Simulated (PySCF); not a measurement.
Atom-mapped SMILES (the numbers label the heavy atoms): `[CH3:1][O:2][CH2:3]/[C:4](=[CH:5]\[CH2:6][F:7])[SiH2:8][CH3:9]`. Hydrogens are named by the atom that carries them.

[PySCF: GIAO PBE0/pcSseg-1 shieldings; structure optimised with GFN2-xTB; gas phase; single conformer; equivalent nuclei averaged; non-relativistic Hamiltonian]

Q: List the cross peaks expected in HSQC, COSY and HMBC spectra.

A: 

HSQC (one-bond C–H):
| δH | δC |
| --- | --- |
| 6.58 (H(C5)) | 144.6 (C5) |
| 5.22 (H(C6)) | 85.0 (C6) |
| 3.96 (H(C3)) | 76.4 (C3) |
| 3.58 (H(C1)) | 60.2 (C1) |
| 0.25 (H(C9)) | -3.0 (C9) |

COSY cross peaks (H two or three bonds apart, from the bond graph; peaks can be absent where the dihedral angle is near 90°):
| δH | δH |
| --- | --- |
| 6.58 (H(C5)) | 5.22 (H(C6)) |
| 4.37 (H(Si8)) | 0.25 (H(C9)) |

HMBC (two and three bonds, from the bond graph):
| δH | δC |
| --- | --- |
| 6.58 (H(C5)) | 147.4 (C4), 85.0 (C6), 76.4 (C3) |
| 5.22 (H(C6)) | 147.4 (C4), 144.6 (C5) |
| 4.37 (H(Si8)) | 147.4 (C4), 144.6 (C5), 76.4 (C3), -3.0 (C9) |
| 3.96 (H(C3)) | 147.4 (C4), 144.6 (C5), 60.2 (C1) |
| 3.58 (H(C1)) | 76.4 (C3) |
| 0.25 (H(C9)) | 147.4 (C4) |

Scale: 1H (σ = 31.72 ppm) and 13C (σ = 186.93 ppm) against TMS (reference shieldings calculated alike).

Short H···H contacts in this conformer between protons four or more bonds apart (candidates for NOE cross peaks, intensity ∝ r⁻⁶): H(C1)···H(C3) 2.43 Å, H(C3)···H(C6) 2.55 Å, H(C5)···H(Si8) 2.66 Å.

Shifts are as computed. Against solution values, carbons near 30 ppm lie about +3 ppm off and those near 130 ppm about +5 ppm. Of 1309 compounds with measured shifts, 239 miss one by over three times the rms of a fit or turn the order of signals round; such compounds aren't used in these exercises.

Time and hardware: the PBE0/pcSseg-1 NMR shielding run behind this (22 atoms in its input) took 88 s (wall time) on one thread of Arm Neoverse N1, with a peak memory of 1 GiB. The host was shared, so the time is rough.
